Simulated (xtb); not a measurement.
xtb input (GFN2-xTB):

```bash
xtb mol.xyz --gfn 2 --sp --chrg 1 --uhf 1
```
mol.xyz:
```
2

Ga    -0.00000000    -0.00000000    -0.05281953
H      0.00000000     0.00000000     1.63740538
```

Output:

```
-----------------------------------------------------------
     |                   =====================                   |
     |                           x T B                           |
     |                   =====================                   |
     |                         S. Grimme                         |
     |          Mulliken Center for Theoretical Chemistry        |
     |                    University of Bonn                     |
      -----------------------------------------------------------

   xtb is free software: you can redistribute it and/or modify it under
   the terms of the GNU Lesser General Public License as published by
   the Free Software Foundation, either version 3 of the License, or
   (at your option) any later version.

   xtb is distributed in the hope that it will be useful,
   but WITHOUT ANY WARRANTY; without even the implied warranty of
   MERCHANTABILITY or FITNESS FOR A PARTICULAR PURPOSE.  See the
   GNU Lesser General Public License for more details.

   Cite this work as:
   * C. Bannwarth, E. Caldeweyher, S. Ehlert, A. Hansen, P. Pracht,
     J. Seibert, S. Spicher, S. Grimme, WIREs Comput. Mol. Sci., 2020, 11,
     e01493. DOI: 10.1002/wcms.1493

   for GFN2-xTB:
   * C. Bannwarth, S. Ehlert and S. Grimme., J. Chem. Theory Comput., 2019,
     15, 1652-1671. DOI: 10.1021/acs.jctc.8b01176
   for GFN1-xTB:
   * S. Grimme, C. Bannwarth, P. Shushkov, J. Chem. Theory Comput., 2017,
     13, 1989-2009. DOI: 10.1021/acs.jctc.7b00118
   for GFN0-xTB:
   * P. Pracht, E. Caldeweyher, S. Ehlert, S. Grimme, ChemRxiv, 2019, preprint.
     DOI: 10.26434/chemrxiv.8326202.v1
   for GFN-FF:
   * S. Spicher and S. Grimme, Angew. Chem. Int. Ed., 2020, 59, 15665-15673.
     DOI: 10.1002/anie.202004239

   for ALPB and GBSA implicit solvation:
   * S. Ehlert, M. Stahn, S. Spicher, S. Grimme, J. Chem. Theory Comput.,
     2021, 17, 4250-4261. DOI: 10.1021/acs.jctc.1c00471

   for ddCOSMO and CPCM-X implicit solvation:
   * M. Stahn, S. Ehlert, S. Grimme, J. Phys. Chem. A,
     2023, XX, XXXX-XXXX. DOI: 10.1021/acs.jpca.3c04382

   for DFT-D4:
   * E. Caldeweyher, C. Bannwarth and S. Grimme, J. Chem. Phys., 2017,
     147, 034112. DOI: 10.1063/1.4993215
   * E. Caldeweyher, S. Ehlert, A. Hansen, H. Neugebauer, S. Spicher,
     C. Bannwarth and S. Grimme, J. Chem. Phys., 2019, 150, 154122.
     DOI: 10.1063/1.5090222
   * E. Caldeweyher, J.-M. Mewes, S. Ehlert and S. Grimme, Phys. Chem. Chem. Phys.
     2020, 22, 8499-8512. DOI: 10.1039/D0CP00502A

   for sTDA-xTB:
   * S. Grimme and C. Bannwarth, J. Chem. Phys., 2016, 145, 054103.
     DOI: 10.1063/1.4959605

   in the mass-spec context:
   * V. Asgeirsson, C. Bauer and S. Grimme, Chem. Sci., 2017, 8, 4879.
     DOI: 10.1039/c7sc00601b
   * J. Koopman and S. Grimme, ACS Omega 2019, 4, 12, 15120-15133.
     DOI: 10.1021/acsomega.9b02011

   for metadynamics refer to:
   * S. Grimme, J. Chem. Theory Comput., 2019, 155, 2847-2862
     DOI: 10.1021/acs.jctc.9b00143

   for SPH calculations refer to:
   * S. Spicher and S. Grimme, J. Chem. Theory Comput., 2021, 17, 1701-1714
     DOI: 10.1021/acs.jctc.0c01306

   for ONIOM refer to:
   * C. Plett, A. Katbashev, S. Ehlert, S. Grimme, M. Bursch,
     Phys. Chem. Chem. Phys., 2023, 25, 17860-17868. DOI: 10.1039/D3CP02178E

   for DIPRO refer to:
   * J. Kohn, N. Gildemeister, S. Grimme, D. Fazzi, A. Hansen,
     J. Chem. Phys., 2023, just accepted.

   for PTB refer to:
   * S. Grimme, M. Mueller, A. Hansen, J. Chem. Phys., 2023, 158, 124111.
     DOI: 10.1063/5.0137838

   with help from (in alphabetical order)
   P. Atkinson, C. Bannwarth, F. Bohle, G. Brandenburg, E. Caldeweyher
   M. Checinski, S. Dohm, S. Ehlert, S. Ehrlich, I. Gerasimov, C. Hölzer
   A. Katbashev, J. Kohn, J. Koopman, C. Lavigne, S. Lehtola, F. März, M. Müller,
   F. Musil, H. Neugebauer, J. Pisarek, C. Plett, P. Pracht, F. Pultar,
   J. Seibert, P. Shushkov, S. Spicher, M. Stahn, M. Steiner, T. Strunk,
   J. Stückrath, T. Rose, and J. Unsleber

   ID    Z sym.   atoms
    1   31 Ga     1
    2    1 H      2

           -------------------------------------------------
          |                Calculation Setup                |
           -------------------------------------------------

           -------------------------------------------------
          |                 G F N 2 - x T B                 |
           -------------------------------------------------

        Reference                      10.1021/acs.jctc.8b01176
      * Hamiltonian:
        H0-scaling (s, p, d)           1.850000    2.230000    2.230000
        zeta-weighting                 0.500000
      * Dispersion:
        s8                             2.700000
        a1                             0.520000
        a2                             5.000000
        s9                             5.000000
      * Repulsion:
        kExp                           1.500000    1.000000
        rExp                           1.000000
      * Coulomb:
        alpha                          2.000000
        third order                    shell-resolved
        anisotropic                    true
        a3                             3.000000
        a5                             4.000000
        cn-shift                       1.200000
        cn-exp                         4.000000
        max-rad                        5.000000

          ...................................................
          :                      SETUP                      :
          :.................................................:
          :  # basis functions                  11          :
          :  # atomic orbitals                  10          :
          :  # shells                            4          :
          :  # electrons                         3          :
          :  max. iterations                   250          :
          :  Hamiltonian                  GFN2-xTB          :
          :  restarted?                      false          :
          :  GBSA solvation                  false          :
          :  PC potential                    false          :
          :  electronic temp.          300.0000000     K    :
          :  accuracy                    1.0000000          :
          :  -> integral cutoff          0.2500000E+02      :
          :  -> integral neglect         0.1000000E-07      :
          :  -> SCF convergence          0.1000000E-05 Eh   :
          :  -> wf. convergence          0.1000000E-03 e    :
          :  Broyden damping             0.4000000          :
          :  net charge                          1          :
          :  unpaired electrons                  1          :
          ...................................................

 iter      E             dE          RMSdq      gap      omega  full diag
   1     -1.1906803 -0.119068E+01  0.143E+01    6.07       0.0  T
   2     -1.1949661 -0.428582E-02  0.972E+00    5.87       1.0  T
   3     -1.1958292 -0.863039E-03  0.207E+00    4.84       1.0  T
   4     -1.1961278 -0.298615E-03  0.105E+00    4.95       1.0  T
   5     -1.1962128 -0.850434E-04  0.839E-02    5.14       1.0  T
   6     -1.1962131 -0.260626E-06  0.398E-02    5.14       1.8  T
   7     -1.1962131 -0.376697E-07  0.540E-03    5.14      13.1  T
   8     -1.1962131 -0.207149E-08  0.100E-03    5.14      70.7  T
   9     -1.1962131 -0.987279E-10  0.149E-04    5.14     474.0  T
  10     -1.1962131 -0.826006E-12  0.129E-07    5.14  100000.0  T

   *** convergence criteria satisfied after 10 iterations ***

         #    Occupation            Energy/Eh            Energy/eV
      -------------------------------------------------------------
         1        2.0000           -0.7947913             -21.6274
         2        1.0000           -0.6346034             -17.2684 (HOMO)
         3                         -0.4458036             -12.1309 (LUMO)
         4                         -0.4458036             -12.1309
         5                         -0.3698709             -10.0647
         6                         -0.2879059              -7.8343
         7                         -0.2879059              -7.8343
       ...                                ...                  ...
        10                          0.4336590              11.8005
      -------------------------------------------------------------
                  HL-Gap            0.1887998 Eh            5.1375 eV
             Fermi-level           -0.6274505 Eh          -17.0738 eV

 SCC (total)                   0 d,  0 h,  0 min,  0.001 sec
 SCC setup                      ...        0 min,  0.000 sec (  5.076%)
 Dispersion                     ...        0 min,  0.000 sec (  1.767%)
 classical contributions        ...        0 min,  0.000 sec (  0.924%)
 integral evaluation            ...        0 min,  0.000 sec ( 13.190%)
 iterations                     ...        0 min,  0.001 sec ( 64.211%)
 molecular gradient             ...        0 min,  0.000 sec (  7.689%)
 printout                       ...        0 min,  0.000 sec (  6.539%)

         :::::::::::::::::::::::::::::::::::::::::::::::::::::
         ::                     SUMMARY                     ::
         :::::::::::::::::::::::::::::::::::::::::::::::::::::
         :: total energy              -1.194883096815 Eh    ::
         :: gradient norm              0.024719265758 Eh/a0 ::
         :: HOMO-LUMO gap              5.137504242817 eV    ::
         ::.................................................::
         :: SCC energy                -1.196213111969 Eh    ::
         :: -> isotropic ES            0.134844773291 Eh    ::
         :: -> anisotropic ES         -0.002698162916 Eh    ::
         :: -> anisotropic XC          0.000275606483 Eh    ::
         :: -> dispersion             -0.000149375639 Eh    ::
         :: repulsion energy           0.001330015154 Eh    ::
         :: add. restraining           0.000000000000 Eh    ::
         :: total charge               1.000000000000 e     ::
         :::::::::::::::::::::::::::::::::::::::::::::::::::::

           -------------------------------------------------
          |                Property Printout                |
           -------------------------------------------------

    * Orbital Energies and Occupations

         #    Occupation            Energy/Eh            Energy/eV
      -------------------------------------------------------------
         1        2.0000           -0.7947913             -21.6274
         2        1.0000           -0.6346034             -17.2684 (HOMO)
         3                         -0.4458036             -12.1309 (LUMO)
         4                         -0.4458036             -12.1309
         5                         -0.3698709             -10.0647
         6                         -0.2879059              -7.8343
         7                         -0.2879059              -7.8343
         8                         -0.2795080              -7.6058
         9                         -0.2795080              -7.6058
        10                          0.4336590              11.8005
      -------------------------------------------------------------
                  HL-Gap            0.1887998 Eh            5.1375 eV
             Fermi-level           -0.6274505 Eh          -17.0738 eV

     #   Z          covCN         q      C6AA      α(0)
     1  31 Ga       0.830     0.827   301.941    44.448
     2   1 H        0.830     0.173     1.259     1.760

 Mol. C6AA /au·bohr⁶  :        338.528366
 Mol. C8AA /au·bohr⁸  :      35261.240531
 Mol. α(0) /au        :         46.208201

Wiberg/Mayer (AO) data.
largest (>0.10) Wiberg bond orders for each atom

 ---------------------------------------------------------------------------
     #   Z sym  total        # sym  WBO       # sym  WBO       # sym  WBO
Note: The following floating-point exceptions are signalling: IEEE_DENORMAL
normal termination of xtb
 ---------------------------------------------------------------------------
     1  31 Ga   0.669 --     2 H    0.669
     2   1 H    0.669 --     1 Ga   0.669
 ---------------------------------------------------------------------------

Topologies differ in total number of bonds
Writing topology from bond orders to xtbtopo.mol

molecular dipole:
                 x           y           z       tot (Debye)
 q only:        0.000       0.000       0.454
   full:       -0.000       0.000       0.217       0.552
molecular quadrupole (traceless):
                xx          xy          yy          xz          yz          zz
 q only:       -0.834       0.000      -0.834       0.000       0.000       1.668
  q+dip:       -1.066       0.000      -1.066      -0.000       0.000       2.131
   full:       -0.104       0.000      -0.104      -0.000       0.000       0.207

           -------------------------------------------------
          | TOTAL ENERGY               -1.194883096815 Eh   |
          | GRADIENT NORM               0.024719265758 Eh/α |
          | HOMO-LUMO GAP               5.137504242817 eV   |
           -------------------------------------------------

------------------------------------------------------------------------
------------------------------------------------------------------------
 total:
 SCF:
```
